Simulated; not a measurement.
All-electron atom: Gd in [Xe] 4f7 5d1 6s1.5 6p0.5 (fractional occupations, a model configuration).

Calculated with a radial shooting solver on a logarithmic mesh with Libxc functionals: Dirac Kohn-Sham, exchange-only B88, spin-unpolarised, spherical densities, point nucleus; open shells are shared between the two j in proportion to 2j + 1.

Energy parts (hartree):
| part | energy |
|---|---|
| total | -11277.5325 |
| kinetic | 12303.4488 |
| electron-nucleus | -27709.3389 |
| Hartree | 4375.5795 |
| exchange | -247.2219 |

Orbitals (lengths in bohr, moments of r in powers of bohr; r(90%) holds 90 % of the orbital's charge):
orbital      occ.  eigenvalue (hartree)      <r>   <1/r>      <r^4>  r(90%)
1s1/2           2             -1839.590  0.02190   71.68  1.140e-06  0.0396
2s1/2           2             -303.5766  0.09274   17.10  0.0001808   0.144
2p1/2           2             -288.2555  0.07745   17.08  0.0001119   0.128
2p3/2           4             -262.6727  0.08429   15.09  0.0001469   0.137
3s1/2           2             -67.28112   0.2440   6.231   0.007028   0.358
3p1/2           2             -60.64455   0.2336   6.146   0.006391   0.351
3p3/2           4             -55.39744   0.2467   5.643   0.007837   0.369
3d3/2           4             -43.94005   0.2187   5.521   0.005674   0.341
3d5/2           6             -42.79685   0.2228   5.396   0.006044   0.347
4s1/2           2             -13.53604   0.5527   2.606     0.1732   0.794
4p1/2           2             -10.95322   0.5647   2.499     0.1972   0.822
4p3/2           4              -9.78396   0.5942   2.328     0.2415   0.864
4d3/2           4              -5.53010   0.6300   2.110     0.3455   0.947
4d5/2           6              -5.31874   0.6405   2.068     0.3690   0.962
4f5/2           3              -0.32191   0.8610   1.530      2.819    1.48
4f7/2           4              -0.29417   0.8742   1.511      3.080    1.50
5s1/2           2              -1.81453    1.334   1.001      5.957    1.92
5p1/2           2              -1.10459    1.497  0.8823      10.13    2.20
5p3/2           4              -0.94470    1.594  0.8205      13.15    2.34
5d3/2         0.4              -0.09224    2.792  0.4812      212.6    4.59
5d5/2         0.6              -0.08245    2.901  0.4639      254.0    4.79
6s1/2         1.5              -0.14441    3.998  0.3160      537.6    5.94
6p1/2    0.166667              -0.04901    5.609  0.2254       2450    8.65
6p3/2    0.333333              -0.04082    6.080  0.2078       3425    9.40

The highest occupied level is 6p3/2 at -1.111 eV. The density falls to 0.001 e/bohr^3 at r = 5.30 bohr.

The calculation behind this needed 0.2 s of wall time on one thread (processor not recorded).
